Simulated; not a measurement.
Reactions of `[CH3][AlH][BH]O`.

Calculated with an electronic-structure code (gas phase, PBE0-D4/def2-TZVP geometries, no zero-point term in ΔE). CCSD(T)/CBS adds triple-zeta CCSD(T) − MP2 to the extrapolated MP2 energy (def2 sets, frozen cores). This one scheme is used for every species. Triplets are unrestricted, without spin–orbit coupling. Elements past krypton have def2 core potentials. For Nb, Sn outer-core shells are correlated without core-valence functions, which leaves a few kJ/mol of doubt a bond. Each species was taken in one conformer, which may not be the lowest. Close contacts that the SMILES don't draw, and that count in the energies: H···Al 1.98 Å in `[CH3][AlH][SiH2]S[SiH3]`.

(1) Order these by ΔE at CCSD(T)/CBS, lowest first. (Best estimate.)
A. `[CH3][AlH][BH]O` + `N#CO` → `N#COBO` + `[CH3][AlH2]`
B. `[CH3][AlH][BH]O` + `BC[SiH2]S[SiH3]` → `[CH3][AlH][SiH2]S[SiH3]` + `BCBO`
C. `[CH3][AlH][BH]O` + `[NH2][Nb]([OH])([F])=[S]` → `[CH3][AlH][BH]N` + `[OH][Nb]([OH])([F])=[S]`
D. `[CH3][AlH][BH]O` + H–F → `OBF` + `[CH3][AlH2]`
E. `[CH3][AlH][BH]O` → `[CH2]` (triplet) + `O[BH][AlH2]`
F. `[CH3][AlH][BH]O` + `[NH2][AlH2]` → `[CH3][AlH][NH][AlH2]` + `BO`
G. `[CH3][AlH][BH]O` → `OC[BH][AlH2]`
H. `[CH3][AlH][BH]O` + `[OH][SnH3]` → `[CH3][AlH][SnH2][OH]` + `BO`

Largest T1 diagnostic: 0.023, for `[OH][Nb]([OH])([F])=[S]`.

Results:

(1) D (-46.3 kcal/mol), A (-41.0 kcal/mol), F (-35.4 kcal/mol), H (-23.3 kcal/mol), B (-16.8 kcal/mol), C (-13.0 kcal/mol), G (+54.6 kcal/mol), E (+113.3 kcal/mol).

Wall-clock times of runs on species here (2 to 14 atoms): PBE0-D4/def2-TZVP relaxation (20 runs), 0.76 s to 4.4 min each; PBE0-D4/def2-TZVP vibrational analysis (18 runs), 1.2 s to 4.4 min each. They ran on 2 to 4 threads of various AMD EPYC, Arm Neoverse and Intel Xeon processors (where recorded). Some hosts were shared, and the program was a development build.
